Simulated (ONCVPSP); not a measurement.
## Hf: ONCV pseudisation with LDA (Perdew-Zunger), fully relativistic reference atom.

ONCVPSP 4.0.1 input, shortened (lines: element, Z, core and valence counts, functional; n l f; lmax; l rc ep ncon nbas qcut; lloc lpopt rc5 dvloc0; l nproj debl; icmod fcfact rcfact), LDA (Perdew-Zunger), fully relativistic:

```
  Hf 72.00   10    4        3      upf
    1    0    2.00
    2    0    2.00
    2    1    6.00
    3    0    2.00
    3    1    6.00
    3    2   10.00
    4    0    2.00
    4    1    6.00
    4    2   10.00
    4    3   14.00
    5    0    2.00
    5    1    6.00
    5    2    2.00
    6    0    1.75
    2
    0    1.55    0.00    3    7    8.40
    1    2.15    0.00    3    7    6.80
    2    2.75    0.00    4    9    5.20
    4    5    1.15    0.00
    0    2    3.50
    1    1    1.00
    2    2    0.50
    2    0.30    0.95
```

Open shells are filled in proportion to 2j + 1.

Results:

```
Cutoffs needed             : 24 Ha and 28 Ha (the cutoffs (Ha) at which the residual kinetic energy of the hardest occupied pseudo-wave falls to 1 and 0.1 mHa per electron)
Ghost test                 : no bound ghost flagged; GHOST(+) flagged for s at 93.3 eV
Largest excitation error   : +187 meV (all-electron minus pseudo) for 5s2 5p6 5d2 6s0 6p1, out of 4 test configurations
rms error of d²Exc/dni dnj : 9.94 mHa without and 4.85 mHa with the model core
```

Generation and tests took about 6.5 s on one core of a shared server CPU.
